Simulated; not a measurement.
The numbers below are computed, except where a source is named.
All-electron atom: the curium ion Cm2+ in [Xe] 4f14 5d10 5f8 6s1.5 6p6 7s0.5 (fractional occupations, a model configuration).

Code: a radial shooting solver on a logarithmic mesh with Libxc functionals. Model: Dirac Kohn-Sham, PBE, spin-unpolarised, spherical densities, point nucleus; open shells fill j = l - 1/2 first.

Energy parts (eV):
| part | energy |
|---|---|
| total | -853484.82 |
| kinetic | 1074892.76 |
| electron-nucleus | -2229113.25 |
| Hartree | 314841.43 |
| exchange-correlation | -14105.75 |

Orbitals (lengths in bohr, moments of r in powers of bohr; <r^-3> diverges for s and p1/2):
orbital,occ.,eigenvalue (eV),<1/r>,<r^-3>
1s1/2,2,-128654.5,133.4,-
2s1/2,2,-24433.29,34.02,-
2p1/2,2,-23582.07,33.86,-
2p3/2,4,-18837.33,23.94,41290
3s1/2,2,-6261.658,12.30,-
3p1/2,2,-5876.683,12.17,-
3p3/2,4,-4771.024,9.546,10440
3d3/2,4,-4175.869,9.450,1865
3d5/2,6,-3957.409,8.946,1399
4s1/2,2,-1645.583,5.271,-
4p1/2,2,-1470.323,5.152,-
4p3/2,4,-1175.892,4.251,2820
4d3/2,4,-901.3833,4.075,477.3
4d5/2,6,-848.1106,3.898,347.8
4f5/2,6,-486.6571,3.647,88.16
4f7/2,8,-472.2765,3.580,82.03
5s1/2,2,-383.2975,2.367,-
5p1/2,2,-313.2248,2.252,-
5p3/2,4,-240.0840,1.912,696.7
5d3/2,4,-138.2754,1.691,99.35
5d5/2,6,-127.4068,1.621,71.13
5f5/2,6,-19.6446,1.087,8.700
5f7/2,2,-18.3052,1.054,7.817
6s1/2,1.5,-68.4551,0.9897,-
6p1/2,2,-47.9776,0.8763,-
6p3/2,4,-36.3276,0.7329,104.7
7s1/2,0.5,-15.8462,0.3769,-

The highest occupied level is 7s1/2 at -15.846 eV. The density falls to 0.001 e/bohr^3 at r = 4.00 bohr.

Timing: the calculation behind this took 0.29 s (wall time) on one thread (processor not recorded).
